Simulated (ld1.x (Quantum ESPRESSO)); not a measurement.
# Pseudopotential generation for Cd: ultrasoft, LDA (PZ), scalar-relativistic.

The input file (ld1.x (Quantum ESPRESSO) 7.5):

```
&input
   title='Cd', zed=48., rel=1, dft='PZ', iswitch=3,
   config='[Kr] 4d10 5s2 5p0',
   nld=3, rlderiv=2.45, eminld=-7.0, emaxld=5.0, deld=0.02
 /
 &inputp
   pseudotype=3, tm=.true., lloc=-1, rcloc=1.55,
   nlcc=.false.,
   which_augfun='PSQ', rmatch_augfun=0.95,
   file_pseudopw='Cd.UPF', file_wfcaegen='ae.wfc', file_wfcncgen='nc.wfc', file_beta='beta', file_chi='chi', file_wfcusgen='us.wfc'
 /
6
5S  1  0   2.00   0.00  1.80  2.25  0.0
5S  1  0   0.00   3.50  1.80  2.25  0.0
4P  2  1   6.00   0.00  1.30  1.55  0.0
5P  3  1   0.00   0.00  1.30  1.55  0.0
4D  3  2  10.00   0.00  1.10  1.20  0.0
4D  3  2   0.00   3.95  1.10  1.20  0.0
 &test
   configts(1)='4p6 4d10 5s2 5p0'
 /
```

Command:

```bash
ld1.x < Cd.in > Cd.out
```

Output (shortened: banner, matrices, multipoles, cross overlaps and the repeated all-electron block are left out):

```
[... start of the log left out ...]
     s(1S/1S) =  1.000000  <r> =   0.0304  <r2> =    0.0013  r(max) =   0.0198
     s(2S/2S) =  1.000000  <r> =   0.1318  <r2> =    0.0205  r(max) =   0.1112
     s(2P/2P) =  1.000000  <r> =   0.1149  <r2> =    0.0161  r(max) =   0.0888
     s(3S/3S) =  1.000000  <r> =   0.3590  <r2> =    0.1474  r(max) =   0.3259
     s(3P/3P) =  1.000000  <r> =   0.3576  <r2> =    0.1484  r(max) =   0.3178
     s(4S/4S) =  1.000000  <r> =   0.8784  <r2> =    0.8751  r(max) =   0.7916
     s(4P/4P) =  1.000000  <r> =   0.9598  <r2> =    1.0568  r(max) =   0.8427
     s(3D/3D) =  1.000000  <r> =   0.3350  <r2> =    0.1335  r(max) =   0.2668
     s(4D/4D) =  1.000000  <r> =   1.2925  <r2> =    2.0445  r(max) =   0.9790
     s(5S/5S) =  1.000000  <r> =   2.8667  <r2> =    9.5110  r(max) =   2.3194
     s(5P/5P) =  1.000000  <r> =   4.3420  <r2> =   22.6485  r(max) =   3.2505

     ------------------------ End of All-electron run ------------------------

     --------------------- Generating US pseudopotential ---------------------

      Generating local potential from pseudized AE potential:
      Matching radius rcloc =   1.5500

      Local pseudo, rcloc= 1.535 Estimated cut-off energy=    10.73 Ry
      Wfc-us  5S rcutus= 2.234  Estimated cut-off energy=     8.78 Ry
      Wfc-us  5S rcutus= 2.234  Estimated cut-off energy=    16.70 Ry
      Wfc-us  4P rcutus= 1.535  Estimated cut-off energy=    36.26 Ry
      Wfc-us  5P rcutus= 1.535  Estimated cut-off energy=    66.91 Ry
      Wfc-us  4D rcutus= 1.196  Estimated cut-off energy=    79.35 Ry
      Wfc-us  4D rcutus= 1.196  Estimated cut-off energy=   101.14 Ry

     Q pseudized with Bessel functions
     Expected ecutrho=     431.0401 due to l1=  2   l2=  2

 %%%%%%%%%%%%%%%%%%%%%%%%%%%%%%%%%%%%%%%%%%%%%%%%%%%%%%%%%%%%%%%%%%%%%%%%%%%%%%
     Error in routine chargeps (1):
     negative rho
 %%%%%%%%%%%%%%%%%%%%%%%%%%%%%%%%%%%%%%%%%%%%%%%%%%%%%%%%%%%%%%%%%%%%%%%%%%%%%%

     stopping ...
```

The run stopped because the spherical valence density built from the smooth waves and the augmentation charge turned negative at some radius.

The run took about 0.89 s on one core of a shared server CPU.
